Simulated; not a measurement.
A set of 12 reactions (group exchange), with CCSD(T)/CBS values in kJ/mol:

| reaction | ΔE |
| --- | --- |
| `CBCNC` + `[CH3][GaH2]` → `CB[CH2][GaH2]` + `CNC` | -35.0 |
| `F[SiH](F)[SiH2]Cl` + CH₄ → `C[SiH2][SiH](F)F` + HCl | 94.0 |
| `C/C(F)=N/[SiH3]` + `C#CS` → `[SiH3]C#CS` + `CC(=N)F` | 8.4 |
| `C[Si](C)(C)[Sn]([Cl])([Cl])[Cl]` + `CCN(C)C` → `CC[N](C)[Sn]([Cl])([Cl])[Cl]` + `C[Si](C)(C)C` | -9.8 |
| `CC(O)[SiH2]O` + CH₄ → `C[SiH2]C(C)O` + H₂O | 96.8 |
| `N[SiH2]CBO` + `FBF` → `N[SiH2]B(F)F` + `CBO` | 40.6 |
| `O=[CH][SnH2][GeH3]` + `BC(F)Cl` → `B[C](F)(Cl)[GeH3]` + `O=[CH][SnH3]` | 74.1 |
| `C[NH][GeH2][NH2]` + SiH₄ → `C[NH][GeH2][SiH3]` + NH₃ | -1.3 |
| `C/C(F)=N/[SiH3]` + `[F][GaH2]` → `[F][GaH][SiH3]` + `CC(=N)F` | 28.1 |
| `CC=C=C[SiH3]` + `C[CH2][Al]([OH])[F]` → `[OH][Al]([F])[CH2][SiH3]` + `CC=C=CC` | -22.0 |
| `CC(C)[O][ZnH]` + `COC(C)C` → `CC(C)[O][Zn][O]C(C)C` + CH₄ | -124.0 |
| `C/C(F)=N/[SiH3]` + `CO[SiH](N)N` → `N[SiH](N)O[SiH3]` + `C/N=C(/C)F` | -94.4 |

Computed with an electronic-structure code on PBE0-D4/def2-TZVP structures; ΔE is electronic, products minus reactants. CCSD(T)/CBS adds triple-zeta CCSD(T) − MP2 to the extrapolated MP2 energy (def2 sets, frozen cores). This one scheme is used for every species. Double bonds are as drawn, so ΔE can hold a change between cis and trans. Functionals use def2-TZVPP. B3LYP here is the variant with VWN-RPA as its local correlation; programs differ in this. def2 core potentials past Kr. For Ga, Ge, Sn outer-core shells are correlated without core-valence functions, which leaves a few kJ/mol of doubt a bond. Scalar relativity is left out up to krypton. Each species was taken in one conformer, which may not be the lowest. Close contacts that the SMILES don't draw, and that count in the energies: Cl···B 2.15 Å in `BC(F)Cl`; Cl···B 2.11 Å in `B[C](F)(Cl)[GeH3]`.

Task: Give the mean, mean absolute and largest difference (level minus CCSD(T)/CBS, kJ/mol) for: r2SCAN-D4, PBE0-D4, B3LYP-D4, ωB97X-V, ωB97M-V, r2SCAN, PBE0, HF/def2-TZVPP, SCS-MP2/def2-TZVPP, CCSD/def2-TZVPP, CCSD(T)/def2-TZVPP, HF/def2-QZVPP, HF/CBS(def2), MP2/CBS(def2). (Best estimate.)

Result: the program gave:
```csv
level,mean,mean absolute,largest
r2SCAN-D4,1.4,3.2,9.2
PBE0-D4,0.8,6.4,18.8
B3LYP-D4,3.8,5.0,15.5
ωB97X-V,2.8,4.6,12.3
ωB97M-V,3.3,4.0,13.1
r2SCAN,1.6,3.5,9.7
PBE0,1.2,7.0,21.1
HF/def2-TZVPP,9.1,9.5,20.4
SCS-MP2/def2-TZVPP,3.0,4.2,12.2
CCSD/def2-TZVPP,1.2,2.5,7.8
CCSD(T)/def2-TZVPP,0.2,2.2,-6.2
HF/def2-QZVPP,9.0,9.4,20.8
HF/CBS(def2),8.9,9.4,20.9
MP2/CBS(def2),1.8,3.8,10.2
```

The largest T1 diagnostic in the set is 0.016, for `O=[CH][SnH3]` (customary mark 0.02).

CCSD(T)/CBS is a level of theory with its own doubt, and the functionals carry their triple-zeta basis error, so these figures describe this set and don't rank the functionals.

Wall-clock times of runs on species here (2 to 23 atoms): PBE0-D4/def2-TZVPP single point (43 runs), 0.2 to 15 s each on 2 to 5 threads, plus one NVIDIA H100 GPU for 6 of the runs; wB97X-V/def2-TZVPP single point (43 runs), 0.5 to 19 s each on 2 to 5 threads, plus one NVIDIA H100 GPU for 6 of the runs; MP2/def2-QZVPP single point (33 runs), 3.1 to 44 s each on 2 to 5 threads, plus one NVIDIA H100 GPU for 6 of the runs; PBE0-D4/def2-TZVP vibrational analysis (34 runs), 0.8 s to 5.3 min each on 2 to 5 threads, plus one NVIDIA H100 GPU for 2 of the runs. They ran on various AMD EPYC, Arm Neoverse and Intel Xeon processors (where recorded). Some hosts and some GPUs were shared with other jobs. The program was a development build.
